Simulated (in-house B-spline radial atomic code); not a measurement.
## The nobelium ion No⁶⁺: [Rn] 5f10

Level of theory: Dirac-Hartree-Fock, average of configuration, Fermi nucleus of rms radius 5.89892 fm; calculated with an all-electron radial atomic-structure program (B-spline basis).

Screening seen three ways: the hydrogenic charge with the same mean radius, Z_r = [3n² - l(l+1)]/(2<r>), the one with the same energy, Z_e = n√(-2ε), and Slater's rules. Values are occupation-weighted means over j. An effective charge above Z reflects the relativistic contraction of the inner shells.

```json
{"shell": "1s", "electrons": "2", "ε (eV)": "-150480", "<r> (bohr)": "0.01162", "Z_r": "129.09", "Z_e": "105.17", "Slater": "101.70"}
{"shell": "2s", "electrons": "2", "ε (eV)": "-29559", "<r> (bohr)": "0.04783", "Z_r": "125.45", "Z_e": "93.22", "Slater": "97.85"}
{"shell": "2p", "electrons": "6", "ε (eV)": "-24266", "<r> (bohr)": "0.04588", "Z_r": "108.99", "Z_e": "84.46", "Slater": "97.85"}
{"shell": "3s", "electrons": "2", "ε (eV)": "-7861.5", "<r> (bohr)": "0.1252", "Z_r": "107.79", "Z_e": "72.11", "Slater": "90.75"}
{"shell": "3p", "electrons": "6", "ε (eV)": "-6385.3", "<r> (bohr)": "0.1308", "Z_r": "95.59", "Z_e": "64.99", "Slater": "90.75"}
{"shell": "3d", "electrons": "10", "ε (eV)": "-5012.6", "<r> (bohr)": "0.1217", "Z_r": "86.26", "Z_e": "57.58", "Slater": "80.85"}
{"shell": "4s", "electrons": "2", "ε (eV)": "-2234.4", "<r> (bohr)": "0.2699", "Z_r": "88.93", "Z_e": "51.26", "Slater": "74.25"}
{"shell": "4p", "electrons": "6", "ε (eV)": "-1740.2", "<r> (bohr)": "0.2921", "Z_r": "78.73", "Z_e": "45.24", "Slater": "74.25"}
{"shell": "4d", "electrons": "10", "ε (eV)": "-1225.9", "<r> (bohr)": "0.3049", "Z_r": "68.88", "Z_e": "37.97", "Slater": "62.85"}
{"shell": "4f", "electrons": "14", "ε (eV)": "-754.39", "<r> (bohr)": "0.2945", "Z_r": "61.13", "Z_e": "29.78", "Slater": "51.45"}
{"shell": "5s", "electrons": "2", "ε (eV)": "-605.68", "<r> (bohr)": "0.5488", "Z_r": "68.33", "Z_e": "33.36", "Slater": "44.35"}
{"shell": "5p", "electrons": "6", "ε (eV)": "-441.3", "<r> (bohr)": "0.6159", "Z_r": "59.26", "Z_e": "28.48", "Slater": "44.35"}
{"shell": "5d", "electrons": "10", "ε (eV)": "-260.06", "<r> (bohr)": "0.7124", "Z_r": "48.43", "Z_e": "21.86", "Slater": "30.85"}
{"shell": "6s", "electrons": "2", "ε (eV)": "-159.31", "<r> (bohr)": "1.162", "Z_r": "46.45", "Z_e": "20.53", "Slater": "15.75"}
{"shell": "6p", "electrons": "6", "ε (eV)": "-111.81", "<r> (bohr)": "1.377", "Z_r": "38.49", "Z_e": "17.20", "Slater": "15.75"}
{"shell": "5f", "electrons": "10", "ε (eV)": "-102.12", "<r> (bohr)": "0.9183", "Z_r": "34.30", "Z_e": "13.70", "Slater": "20.85"}
```

The least bound orbital is 5f7/2 at -100.9 eV, while the most diffuse is 6p3/2 (<r> = 1.441 bohr against 0.9268 bohr): energy order and size order differ.

Spin-orbit splittings of the orbital energies (j = l + 1/2 above j = l - 1/2 when positive): 2p 6492 eV, 3p 1549 eV, 3d 290.8 eV, 4p 429 eV, 4d 75.64 eV, 4f 20.99 eV, 5p 112.6 eV, 5d 17.19 eV, 6p 23.22 eV, 5f 2.85 eV.

For the 1s electron the small component carries 16.3 % of the norm, the zero-frequency Breit interaction raises the level by 739.3 eV, self-energy by 541.2 eV, and vacuum polarisation lowers it by 159.3 eV.

The density falls to 0.001 bohr⁻³ at 2.891 bohr; Σ<r²> = 38.172 bohr² gives, by the non-relativistic formula and without the paramagnetism of open shells, a Langevin diamagnetic susceptibility of -30.23×10⁻⁶ cm³/mol.

Timing: a run of the calculation behind this took 1.6 s of wall time on one thread (processor not recorded).
